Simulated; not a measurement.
`O=C=[N][Hf]([F])([F])[F]` + `CCF` → `[CH3][Hf]([F])([F])[F]` + `O=C=NCF`  (formal exchange of groups at the Hf–N bond)

Program: an electronic-structure code. Geometries: PBE0-D4/def2-TZVP. ΔE: electronic, gas phase. CBS: MP2 limit from def2 TZ/QZ plus the TZ coupled-cluster correction, frozen cores. Functionals use def2-TZVPP. HSE06 is defined as in plane-wave codes. def2 core potentials past Kr. For Hf outer-core shells are correlated without core-valence functions, which leaves a few kJ/mol of doubt a bond. One conformer a species, not always the lowest.

| level | ΔE (kcal/mol) | difference from CCSD(T)/CBS |
| --- | --- | --- |
| PBE-D4 | 42.3 | -3.7 |
| B97M-V | 46.8 | 0.8 |
| PBE | 42.4 | -3.6 |
| revPBE | 42.6 | -3.4 |
| r2SCANh | 45.4 | -0.6 |
| HSE06 | 44.1 | -1.9 |
| LC-ωPBE | 45.1 | -0.9 |
| MP2/def2-SVP | 47.8 | 1.8 |
| CCSD/def2-TZVPP | 46.8 | 0.8 |
| HF/CBS(def2) | 50.9 | 4.9 |
| CCSD(T)/CBS | 46.0 | 0 |

(1) What do rigid-rotor, harmonic-oscillator terms from PBE0-D4/def2-TZVP frequencies (298.15 K, 1 bar) make of the CCSD(T)/CBS value? (Best estimate.)

Largest T1 diagnostic among the species: 0.017.

Results:

(1) The program gave: ΔZPE = -1.8 kcal/mol, ΔH = +44.5 kcal/mol, ΔS = 21 J/(mol·K), ΔG = +43.0 kcal/mol. Modes under 50 cm⁻¹ make the entropy rough.

From BLYP to BHLYP (50 % exact exchange), in def2-TZVPP and without D4, ΔE moves by +3.6 kcal/mol. Leaving LDA and LC-ωPBE aside and taking each functional with its dispersion term where it has one, the values, not all of them listed here, spread over 5.1 kcal/mol, from PBE-D4 to BHLYP-D4. LDA lies −1.4 kcal/mol from PBE without D4. In def2-TZVPP, CCSD(T) changes the Hartree–Fock value by −4.5 kcal/mol (the triples alone add −0.6 kcal/mol) and MP2 changes it by −3.7 kcal/mol.

CCSD(T)/CBS has its own doubt, a few kJ/mol and more with outer-core shells, so smaller differences from it don't rank the levels.

Wall times of runs on species here (7 to 8 atoms): PBE-D4/def2-TZVPP single point (4 runs), 1.6 to 6 s each; BHLYP-D4/def2-TZVPP single point (4 runs), 1.6 to 7.5 s each; LC-wPBE/def2-TZVPP single point (3 runs), 1.9 to 6 s each; B97M-V/def2-TZVPP single point (4 runs), 5.5 to 15 s each; PBE0-D4/def2-TZVP relaxation (4 runs), 9.5 to 57 s each; CCSD(T)/def2-TZVPP single point (4 runs), 9.5 s to 12 min each. They ran on 2 to 4 threads of various AMD EPYC and Arm Neoverse processors (where recorded). Some hosts were shared with other jobs. The program was a development build.
